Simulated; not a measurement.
Consider the formal exchange of groups at the In–F bond: `[F][In]([F])[SeH]` + CH₄ → `[CH3][In]([F])[SeH]` + H–F.

Gas-phase electronic energies from the program, PBE0-D4/def2-TZVP geometries. CCSD(T)/CBS adds triple-zeta CCSD(T) − MP2 to the extrapolated MP2 energy (def2 sets, frozen cores). This one scheme is used for every species. Functionals use def2-TZVPP. Elements past krypton have def2 core potentials. For In, Se outer-core shells are correlated without core-valence functions, which leaves a few kJ/mol of doubt a bond. Scalar relativity is left out up to krypton. Each species was taken in one conformer, which may not be the lowest.

`[F][In]([F])[SeH]`:

Cartesian coordinates in Å:
```
F -1.120 0.609 -1.654
In -0.600 0.095 0.137
F -2.104 0.135 1.349
Se 1.691 -0.530 0.776
H 2.134 -0.309 -0.609
```

CH₄:

```xyz
5

C     0.000    0.000    0.000
H    -0.334   -0.741   -0.726
H     0.906    0.483   -0.365
H     0.207   -0.490    0.951
H    -0.780    0.748    0.140
```

`[CH3][In]([F])[SeH]`:

Z-matrix (Å, degrees):
```
C
In 1 2.128
H 1 1.088 2 110.8
H 1 1.090 2 108.6 3 120.7
H 1 1.090 2 108.5 3 -121.0
F 2 1.963 1 115.7 3 172.2
Se 2 2.488 1 136.3 3 -7.9
H 7 1.470 2 89.5 1 -180.0
```

H–F:

Z-matrix (Å, degrees):
```
F
H 1 0.920
```

CCSD(T)/CBS gives +0.58 eV.

Question: Another level gave +0.60 eV. Which?
A. BLYP-D4/def2-TZVPP
B. BLYP/def2-TZVPP
C. PBE0/def2-TZVPP
D. PBE/def2-TZVPP

Answer: C. PBE0 0.60, BLYP-D4 0.74, PBE 0.66, BLYP 0.79 eV.

Largest T1 diagnostic among the species: 0.015.

Leaving LDA and LC-ωPBE aside and taking each functional with its dispersion term where it has one, the values, not all of them listed here, spread over 0.26 eV, from PBE-QIDH to B97M-V. LDA lies −0.17 eV from PBE without D4. In def2-TZVPP, CCSD(T) changes the Hartree–Fock value by −0.27 eV (the triples alone add −0.01 eV) and MP2 changes it by −0.32 eV.

CCSD(T)/CBS has its own doubt, a few kJ/mol and more with outer-core shells, so smaller differences from it don't rank the levels.

Wall times of runs on species here (2 to 8 atoms): BLYP-D4/def2-TZVPP single point (4 runs), 0.15 to 2.2 s each on 2 to 4 threads; CCSD(T)/def2-TZVPP single point (4 runs), 0.25 s to 2.7 min each on 2 to 4 threads, plus one NVIDIA H100 GPU for one of the runs; B97M-V/def2-TZVPP single point (4 runs), 0.45 to 9 s each on 2 to 4 threads; PBE0-D4/def2-TZVP vibrational analysis (4 runs), 1.2 s to 1.9 min each on 2 to 4 threads. The processor was AMD EPYC 7R13 (where recorded). Some hosts and some GPUs were shared with other jobs. The program was a development build.
